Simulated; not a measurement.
Polarisabilities and homonuclear dispersion coefficients (atomic units). Level of theory: scalar-relativistic Kohn-Sham, PBE, spin-polarised, spherical densities, finite nucleus; open shells are filled with parallel spins first (spin-orbit coupling, left out, can overturn this in heavy ions); Fermi nuclear charge, rms radius of each element as measured or else 0.836 A^(1/3) + 0.57 fm (a radial shooting solver on a logarithmic mesh with Libxc functionals). Response by self-consistent Sternheimer equations with the Hartree and adiabatic LDA kernel, the relativistic mass of each level held fixed and spin-orbit coupling left out. For heavy and open-shell atoms this level of theory can miss by tens of per cent. "Uncoupled" leaves out the induced potential. Quadrupole and octupole values are given only where no p, d or f shell is open.

[
 {"species": "Rb", "configuration": "[Kr] 5s1", "alpha1 (bohr^3)": "316.1", "alpha1, uncoupled": "366.0", "alpha2 (bohr^5)": "8633", "alpha3 (bohr^7)": "306700", "C6": "4606", "C8": "710400", "recommended alpha1": "319.8 +/- 0.3"},
 {"species": "He", "configuration": "[He]", "alpha1 (bohr^3)": "1.593", "alpha1, uncoupled": "1.731", "alpha2 (bohr^5)": "3.416", "alpha3 (bohr^7)": "17.69", "C6": "1.743", "C8": "19.87", "recommended alpha1": "1.38375 +/- 2e-05"},
 {"species": "Hs2+", "configuration": "[Rn] 5f14 6d5 7s1", "alpha1 (bohr^3)": "17.74", "alpha1, uncoupled": "30.40", "alpha2 (bohr^5)": "-", "alpha3 (bohr^7)": "-", "C6": "155.6", "C8": "-", "recommended alpha1": "-"},
 {"species": "Tc+", "configuration": "[Kr] 4d5 5s1", "alpha1 (bohr^3)": "33.66", "alpha1, uncoupled": "53.52", "alpha2 (bohr^5)": "-", "alpha3 (bohr^7)": "-", "C6": "247.8", "C8": "-", "recommended alpha1": "-"},
 {"species": "Ac3+", "configuration": "[Rn]", "alpha1 (bohr^3)": "10.05", "alpha1, uncoupled": "17.06", "alpha2 (bohr^5)": "42.51", "alpha3 (bohr^7)": "328.1", "C6": "79.77", "C8": "1732", "recommended alpha1": "-"}
]

Recommended values: Schwerdtfeger and Nagle, table of static dipole polarisabilities (2023 update), measured or computed.

Timing: 5 timed runs behind this took 0.08 to 3.5 s of wall time each (median 1.6 s), on one thread (processor not recorded).
